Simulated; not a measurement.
Gas-phase electronic energies from the program, PBE0-D4/def2-TZVP geometries. CBS: MP2 limit from def2 TZ/QZ plus the TZ coupled-cluster correction, frozen cores. This one scheme is used for every species. DFT in def2-TZVPP. Each species was taken in one conformer, which may not be the lowest.

Consider the substitution at a C–N bond: `BN(C)C=C` + `C#CO` → `C#COC` + `BNC=C`.

```csv
species,r2SCAN0-D4 energy (Eh)
`BN(C)C=C`,-198.66800
`C#CO`,-152.49780
`C#COC`,-191.78348
`BNC=C`,-159.37576
```

Problem. Work out ΔE.

Solution. ΔE = (-191.78348) + (-159.37576) − (-198.66800) − (-152.49780) = 0.00656 Eh = +17.2 kJ/mol. CCSD(T)/CBS gives +20.9 kJ/mol.

Largest T1 diagnostic among the species: 0.013.

The D4 term adds +5.9 kJ/mol with B3LYP and +3.1 kJ/mol with PBE0; it sums over pairs of atoms, weighted by their polarisabilities, and B3LYP, whose exchange is more repulsive, gets the larger term. Leaving LDA and LC-ωPBE aside and taking each functional with its dispersion term where it has one, the values, not all of them listed here, spread over 8.6 kJ/mol, from BLYP-D4 to PBE-QIDH. LDA lies +12.7 kJ/mol from PBE without D4.

B3LYP here is the variant with VWN-RPA as its local correlation; programs differ in this.

Wall-clock times of runs on species here (5 to 13 atoms): LC-wPBE/def2-TZVPP single point (3 runs), 0.55 to 5.5 s each; CCSD(T)/def2-TZVPP single point (4 runs), 2.7 s to 1.8 min each. They ran on 2 to 4 threads of various AMD EPYC, Arm Neoverse and Intel Xeon processors (where recorded). Some hosts were shared, and the program was a development build.
